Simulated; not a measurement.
Reactions of AlBFH4N (`[NH2][AlH][BH]F`).

Isolated molecules relaxed with PBE0-D4/def2-TZVP; ΔE leaves out vibrations. CCSD(T)/CBS is the MP2 limit (def2-TZVPP, def2-QZVPP) plus CCSD(T) − MP2 in def2-TZVPP, frozen cores. This one scheme is used for every species. DFT in def2-TZVPP. Elements past krypton have def2 core potentials. For Ga, In, Se, Sn outer-core shells are correlated without core-valence functions, which leaves a few kJ/mol of doubt a bond. Scalar relativity is left out up to krypton. One conformer a species, not always the lowest. Close contacts that the SMILES don't draw, and that count in the energies: H···B 1.32 Å in `CB[BH][AlH][NH2]`.

```json
{"reaction": "`[NH2][AlH][BH]F` + `OCS` → `FBOCS` + `[NH2][AlH2]`", "B2PLYP (kJ/mol)": "-206", "PBE0-D4 (kJ/mol)": "-195", "HF/CBS(def2) (kJ/mol)": "-212", "ωB97M-V (kJ/mol)": "-205", "CCSD(T)/CBS(def2) (kJ/mol)": "-198"}
{"reaction": "`[NH2][AlH][BH]F` + `C[BH][Ga]([CH3])[F]` → `CB[BH][AlH][NH2]` + `[CH3][Ga]([F])[F]`", "B2PLYP (kJ/mol)": "-32", "PBE0-D4 (kJ/mol)": "-50", "HF/CBS(def2) (kJ/mol)": "31", "ωB97M-V (kJ/mol)": "-40", "CCSD(T)/CBS(def2) (kJ/mol)": "-39"}
{"reaction": "`[NH2][AlH][BH]F` + `[SiH3]SS` → `F[BH][AlH2]` + `N[SiH2]SS`", "B2PLYP (kJ/mol)": "45", "PBE0-D4 (kJ/mol)": "39", "HF/CBS(def2) (kJ/mol)": "38", "ωB97M-V (kJ/mol)": "41", "CCSD(T)/CBS(def2) (kJ/mol)": "43"}
{"reaction": "`[NH2][AlH][BH]F` + `FC1BN1` → `F[BH][AlH][F]` + `NC1BN1`", "B2PLYP (kJ/mol)": "-89", "PBE0-D4 (kJ/mol)": "-85", "HF/CBS(def2) (kJ/mol)": "-89", "ωB97M-V (kJ/mol)": "-84", "CCSD(T)/CBS(def2) (kJ/mol)": "-92"}
{"reaction": "`[NH2][AlH][BH]F` + `C=C[O][InH2]` → `FB[O][InH2]` + `C=[CH][AlH][NH2]`", "B2PLYP (kJ/mol)": "-270", "PBE0-D4 (kJ/mol)": "-256", "HF/CBS(def2) (kJ/mol)": "-276", "ωB97M-V (kJ/mol)": "-274", "CCSD(T)/CBS(def2) (kJ/mol)": "-274"}
{"reaction": "`[NH2][AlH][BH]F` + `O=CO[SiH2][SiH3]` → `[NH2][AlH][O][SiH2][SiH3]` + `O=CBF`", "B2PLYP (kJ/mol)": "-160", "PBE0-D4 (kJ/mol)": "-140", "HF/CBS(def2) (kJ/mol)": "-175", "ωB97M-V (kJ/mol)": "-155", "CCSD(T)/CBS(def2) (kJ/mol)": "-162"}
{"reaction": "`[NH2][AlH][BH]F` + H₂Se → `FB[SeH]` + `[NH2][AlH2]`", "B2PLYP (kJ/mol)": "-118", "PBE0-D4 (kJ/mol)": "-115", "HF/CBS(def2) (kJ/mol)": "-113", "ωB97M-V (kJ/mol)": "-116", "CCSD(T)/CBS(def2) (kJ/mol)": "-115"}
{"reaction": "`[NH2][AlH][BH]F` + `[BH2][SnH2][SiH3]` → `[BH2][SnH2][BH]F` + `[NH2][AlH][SiH3]`", "B2PLYP (kJ/mol)": "-3", "PBE0-D4 (kJ/mol)": "-5", "HF/CBS(def2) (kJ/mol)": "0", "ωB97M-V (kJ/mol)": "-2", "CCSD(T)/CBS(def2) (kJ/mol)": "-2"}
{"reaction": "`[NH2][AlH][BH]F` + `CC(N)N` → `[NH2][AlH][NH2]` + `CC(N)BF`", "B2PLYP (kJ/mol)": "-183", "PBE0-D4 (kJ/mol)": "-173", "HF/CBS(def2) (kJ/mol)": "-184", "ωB97M-V (kJ/mol)": "-184", "CCSD(T)/CBS(def2) (kJ/mol)": "-181"}
{"reaction": "`[NH2][AlH][BH]F` + `FCS` → `FBSCF` + `[NH2][AlH2]`", "B2PLYP (kJ/mol)": "-124", "PBE0-D4 (kJ/mol)": "-122", "HF/CBS(def2) (kJ/mol)": "-119", "ωB97M-V (kJ/mol)": "-125", "CCSD(T)/CBS(def2) (kJ/mol)": "-121"}
```

Largest T1 diagnostic: 0.017, for `C=C[O][InH2]`.

Wall-clock times of runs on species here (3 to 13 atoms): PBE0-D4/def2-TZVPP single point (29 runs), 0.56 to 6 s each on 2 to 4 threads; B97M-V/def2-TZVPP single point (25 runs), 2.3 to 19 s each on 2 to 4 threads; MP2/def2-QZVPP single point (24 runs), 6 to 47 s each on 2 to 4 threads; PBE0-D4/def2-TZVP relaxation (29 runs), 3.7 to 92 s each on 2 to 4 threads, plus one NVIDIA H100 GPU for one of the runs; CCSD(T)/def2-TZVPP single point (29 runs), 1.4 s to 6.2 min each on 2 to 4 threads, plus one NVIDIA H100 GPU for 2 of the runs; PBE0-D4/def2-TZVP vibrational analysis (25 runs), 4.5 s to 5.4 min each on 2 to 4 threads, plus one NVIDIA H100 GPU for one of the runs. They ran on various AMD EPYC, Arm Neoverse and Intel Xeon processors (where recorded). Some hosts and some GPUs were shared with other jobs. The program was a development build.
